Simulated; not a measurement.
Species: the curium ion Cm+. Configuration: [Rn] 5f7 7s2. Calculated with a radial shooting solver on a logarithmic mesh with Libxc functionals: scalar-relativistic Kohn-Sham, OLYP, spin-unpolarised, spherical densities, finite nucleus; Fermi nuclear charge, rms radius 5.8153 fm.

Normalised radial functions P(r) = r R(r), r in bohr:

r	5p	6s
0.001583	0.0135	0.1010
0.00218	0.0223	0.1174
0.003003	0.0365	0.1319
0.004102	0.0586	0.1406
0.005649	0.0936	0.1381
0.007717	0.1443	0.1175
0.01063	0.2165	0.0699
0.01452	0.3035	-0.0058
0.01999	0.3918	-0.1040
0.02732	0.4339	-0.1879
0.03762	0.3593	-0.2021
0.0518	0.0991	-0.0856
0.07077	-0.2950	0.1335
0.09746	-0.5883	0.2921
0.1332	-0.3965	0.1541
0.1834	0.3278	-0.2435
0.2505	0.8484	-0.3899
0.345	0.3405	0.0711
0.4713	-0.8446	0.5690
0.649	-1.4579	0.2586
0.8938	-1.0186	-0.6305
1.221	-0.3743	-1.0508
1.682	-0.0669	-0.7600
2.297	-0.0055	-0.3043
3.164	-0.0001	-0.0635
4.322	0.0000	-0.0066
5.952	0.0000	-0.0002
8.131	0.0000	0.0000
11.2	0.0000	0.0000

5p: eigenvalue -255.81 eV, 3 radial nodes at r = 0.0564, 0.161, 0.379 bohr, <r> = 0.692 bohr, 90 % of the charge inside 0.983 bohr. 6s: eigenvalue -63.954 eV, 5 radial nodes at r = 0.0142, 0.0591, 0.152, 0.333, 0.716 bohr, <r> = 1.34 bohr, 90 % of the charge inside 1.90 bohr.

Time and hardware: the calculation behind this took 0.24 s on one thread (processor not recorded).
